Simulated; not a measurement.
Basis sets compared for WS2(SMe)2 (C2H6S4W). The state is a singlet with charge 0. Geometry PBE-D4/def2-SVP. The program on 2 threads of AMD EPYC 7R13 on a shared host and a share (18 GiB) of an NVIDIA H100 80GB HBM3; times are rough, and most runs start from earlier orbitals.

```csv
atom,x (Å),y (Å),z (Å)
W1,1.3619,0.0854,-0.9984
S2,0.6182,2.1059,-1.1170
S3,3.1431,-0.2308,-2.1515
S4,-0.2441,-1.3492,-1.8673
C5,-1.8363,-0.7023,-1.2049
H6,-1.8545,-0.7379,-0.0996
H7,-2.6324,-1.3626,-1.5990
H8,-1.9939,0.3373,-1.5502
S9,1.9108,-0.3688,1.2118
C10,0.5740,0.4395,2.1879
H11,0.6192,1.5361,2.0451
H12,0.7586,0.1817,3.2484
H13,-0.4245,0.0657,1.8948
```

In the def2 sets W takes a core potential; there is no spin–orbit coupling. The restricted singlet is unstable towards broken spin symmetry in Hartree–Fock (as tested in another run); at PBE-D4/def2-SVP, PBE0-D4/def2-SVP, PBE0-D4/def2-TZVP this wasn't settled.

```
           level  functions  energy (Eh)  HOMO (eV)  LUMO (eV)  wall time
 PBE-D4/def2-SVP        162   -1738.5881      -6.11      -3.63      3.5 s
PBE0-D4/def2-SVP        162   -1738.6542      -7.20      -3.06      5.5 s
```

(1) Estimate the rows for PBE-D4/def2-TZVP, PBE0-D4/def2-TZVP.

## Answers

(1) 
```
            level  functions  energy (Eh)  HOMO (eV)  LUMO (eV)  wall time
 PBE-D4/def2-TZVP        286   -1739.2463      -6.11      -3.67        3 s
PBE0-D4/def2-TZVP        286   -1739.3087      -7.15      -3.04        5 s
```
